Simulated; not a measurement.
A structure relaxed at PBE-D4/def2-SVP, charge 1, triplet:

```
atom    x (Å)    y (Å)    z (Å)
  V1   0.3168  -0.3383  -0.1938
  N2   0.0996   0.0694   1.9569
  H3   0.6657  -0.4424   2.6489
  H4  -0.8889  -0.0765   2.2349
  H5   0.2780   1.0760   2.1324
  N6   0.4362  -0.6462  -2.3454
  H7   0.6426   0.2833  -2.7447
  H8  -0.5289  -0.8591  -2.6443
  H9   1.0524  -1.3201  -2.8219
 O10   0.3476   1.5090  -0.5761
 C11  -0.5010   2.2936   0.1243
 O12  -0.1244   3.0726   0.9791
 C13  -1.9751   1.9950  -0.1774
 C14  -2.2715   0.5573   0.2698
 O15  -2.9898   0.2698   1.2080
 O16  -1.5565  -0.3632  -0.4143
 H17  -2.1527   2.0840  -1.2685
 H18  -2.6178   2.6967   0.3807
 N19   0.2059  -2.5157   0.2184
 H20   0.5246  -2.8684   1.1332
 H21   0.5936  -3.1686  -0.4785
 H22  -0.8180  -2.6587   0.2047
 N23   2.5236  -0.2390   0.0231
 H24   2.6780   0.7806  -0.0512
 H25   3.1043  -0.6671  -0.7130
 H26   2.9556  -0.5241   0.9146
```

Q: Give its formula, name or SMILES and point group.

A: [V(NH3)4(mal)]+ (C3H14N4O4V⁺). Point group Cs (tolerance 0.1 Å).

Q: Summarise the bond lengths by kind (pairs closer than 1.2 times the sum of covalent radii, bridged metal pairs left out).

A: 4 × N–V 2.18 to 2.22 Å; 4 × C–O 1.22 to 1.35 Å; 2 × C–C 1.53 Å; 2 × O–V 1.89 Å; 12 × H–N 1.03 to 1.04 Å; 2 × C–H 1.10 to 1.11 Å. The metal has 6 neighbours: N 2.20 Å, N 2.18 Å, O 1.89 Å, O 1.89 Å, N 2.22 Å, N 2.22 Å.

The PBE-D4/def2-SVP relaxation behind this (26 atoms in its input) needed 47 s of wall time on one NVIDIA H100 GPU, with 2 threads of AMD EPYC 7R13. Command: `dft run in.yaml --threads 2 --pin off --events-out ev --progress --plain --max-ram 32768MiB --backend cuda --devices 0, --max-vram 18GiB`. The host and GPU were shared with other jobs. The program was a development build.
